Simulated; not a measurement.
```yaml
crystal:
  periodic: [false, false, false]
  atoms:
    - {symbol: O, position_ang: [-0.428770, 1.133163, -1.088234]}
    - {symbol: C, position_ang: [0.663941, 0.246177, -0.777797]}
    - {symbol: Ga, position_ang: [0.285840, -0.792168, 0.859614]}
    - {symbol: O, position_ang: [-1.223911, -0.304916, 1.655953]}
    - {symbol: H, position_ang: [-1.101179, 0.620070, -1.448746]}
    - {symbol: H, position_ang: [1.523290, 0.973632, -0.594362]}
    - {symbol: H, position_ang: [0.979765, -0.365560, -1.628111]}
    - {symbol: H, position_ang: [1.052968, -1.947297, 1.583277]}
    - {symbol: Xx, position_ang: [-1.600541, 0.485562, 1.299355]}
basis:
  gaussian: {orbitals: def2-mTZVPP}
magnetization: {spin_polarized: true, initial_magnetization: 0}
hamiltonian: {xc: {name: B3LYP}, dispersion: d3bj, pseudopotentials: {relativity: scalar}}
output: {forces: true}
```

```sh
$ dft run in.yaml --threads 4 --pin off --events-out ev --progress --plain --max-ram 10444MiB
```

Shortened log:

```
Error: YAML parse error: error: line 12 column 16: `Xx` is not an element symbol (H … Og, case-exact)
10 |     - {symbol: H, position_ang: [0.979765, -0.365560, -1.628111]}
11 |     - {symbol: H, position_ang: [1.052968, -1.947297, 1.583277]}
12 |     - {symbol: Xx, position_ang: [-1.600541, 0.485562, 1.299355]}
13 | basis:
14 |   gaussian: {orbitals: def2-mTZVPP}
```

In this input an element symbol is wrong. The input was rejected before any iteration.
